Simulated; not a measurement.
`[F][Ti]([Cl])([Cl])[SeH]` + `CC1=CC(C(F)(F)F)=[O+][Ti-]([F])([F])([F])[O]1` → `CC1=CC(C(F)(F)F)=[O+][Ti-]([F])([Cl])([Cl])[O]1` + `[F][Ti]([F])([F])[SeH]`  (redistribution)

Calculated with an electronic-structure code (gas phase, PBE0-D4/def2-TZVP geometries, no zero-point term in ΔE). CCSD(T)/CBS adds triple-zeta CCSD(T) − MP2 to the extrapolated MP2 energy (def2 sets, frozen cores). DFT in def2-TZVPP. For Se, Ti outer-core shells are correlated without core-valence functions, which leaves a few kJ/mol of doubt a bond. Scalar relativity is left out up to krypton. Each species was taken in one conformer, which may not be the lowest.

| level | ΔE (kJ/mol) | difference from CCSD(T)/CBS |
| --- | --- | --- |
| BLYP-D4 | 12.4 | -11.9 |
| r2SCAN-D4 | 15.1 | -9.2 |
| r2SCAN0-D4 | 17.3 | -7.0 |
| BHLYP-D4 | 19.1 | -5.2 |
| PBE0 | 17.3 | -7.0 |
| RPA@PBE/def2-TZVPP | 19.4 | -4.9 |
| SCS-MP2/def2-TZVPP | 27.4 | 3.1 |
| CCSD/def2-TZVPP | 21.9 | -2.4 |
| HF/CBS(def2) | 22.0 | -2.3 |
| MP2/CBS(def2) | 30.4 | 6.1 |
| CCSD(T)/CBS | 24.3 | 0 |

Largest T1 diagnostic among the species: 0.024, so the coupled-cluster value is less sure than usual.

From BLYP to BHLYP (50 % exact exchange), in def2-TZVPP and without D4, ΔE moves by +5.0 kJ/mol. Leaving LDA and LC-ωPBE aside and taking each functional with its dispersion term where it has one, the values, not all of them listed here, spread over 12.4 kJ/mol, from revPBE-D4 to PBE-QIDH.

CCSD(T)/CBS has its own doubt, a few kJ/mol and more with outer-core shells, so smaller differences from it don't rank the levels.

Wall times of runs on species here (6 to 18 atoms): revPBE-D4/def2-TZVPP single point (4 runs), 2.3 to 2.5 s each on 4 to 11 threads, plus one NVIDIA H100 GPU for 2 of the runs; CCSD(T)/def2-TZVPP single point (4 runs), 87 s to 4.5 min each on 4 to 11 threads, plus one NVIDIA H100 GPU for 2 of the runs. They ran on AMD EPYC 7R13 or Arm Neoverse V2. The hosts were shared with other jobs. The program was a development build.
